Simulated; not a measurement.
`[CH3][Ta](=[S])([Cl])[Cl]` + H–F → `[CH3][Ta]([F])(=[S])[Cl]` + HCl at 298.15 K and 1 bar (ligand exchange at a Ta–Cl bond).

Gas-phase electronic energies from the program, PBE0-D4/def2-TZVP geometries. CBS: MP2 limit from def2 TZ/QZ plus the TZ coupled-cluster correction, frozen cores. This one scheme is used for every species. def2 core potentials past Kr. For Ta outer-core shells are correlated without core-valence functions, which leaves a few kJ/mol of doubt a bond.

```tsv
species	CCSD(T)/CBS energy (Eh)	H − E (kJ/mol)	S (J/(mol·K))
`[CH3][Ta](=[S])([Cl])[Cl]`	-1414.26851	126.6	392.4
H–F	-100.39570	33.5	173.6
`[CH3][Ta]([F])(=[S])[Cl]`	-1054.28407	128.1	381.0
HCl	-460.38127	26.6	186.8
```

H − E and S are ideal-gas, rigid-rotor, harmonic terms from PBE0-D4/def2-TZVP, for one conformer and one mirror image of each species. 1 Eh = 2625.50 kJ/mol, R = 8.31446 J/(mol·K).

**Question.** By hand: ΔE, ΔH, ΔS and ΔG.

**Answer.** ΔE = (-1054.28407) + (-460.38127) − (-1414.26851) − (-100.39570) = -0.00113 Eh = -3.0 kJ/mol. Δ(H − E) = 128.1 + 26.6 − 126.6 − 33.5 = -5.4, so ΔH = -8.4 kJ/mol. ΔS = 381.0 + 186.8 − 392.4 − 173.6 = 1.8 J/(mol·K). ΔG = -8.4 − 298.15 × (1.8)/1000 = -8.9 kJ/mol.

**Question.** By hand: the equilibrium constant, and the temperature at which ΔG would vanish if ΔH and ΔS stayed fixed.

**Answer.** log₁₀ K = −ΔG/(RT ln 10) = 1.6. ΔH and −TΔS have one sign here, so there is no such temperature.

The number of gas molecules stays the same, so ΔS is small and ΔH decides. A doubt of 5 kJ/mol in ΔE shifts log₁₀ K by 0.9 here. Other conformers and mirror images would add mixing entropy, several J/(mol·K) or more a flexible species. These are equilibria of isolated gas molecules and say nothing of rates. Largest T1 diagnostic: 0.020 (customary marks: 0.02 for closed shells, 0.045 for open ones).

ΔS is within the doubt of such terms, so its sign, and with it that verdict, could turn.

Wall-clock times of runs on species here (2 to 8 atoms): PBE0-D4/def2-TZVP relaxation (4 runs), 0.65 to 30 s each; PBE0-D4/def2-TZVP vibrational analysis (4 runs), 1.2 s to 2.9 min each. They ran on 2 to 4 threads of AMD EPYC 9R45 or Arm Neoverse V1 (where recorded). Some hosts were shared with other jobs. The program was a development build.
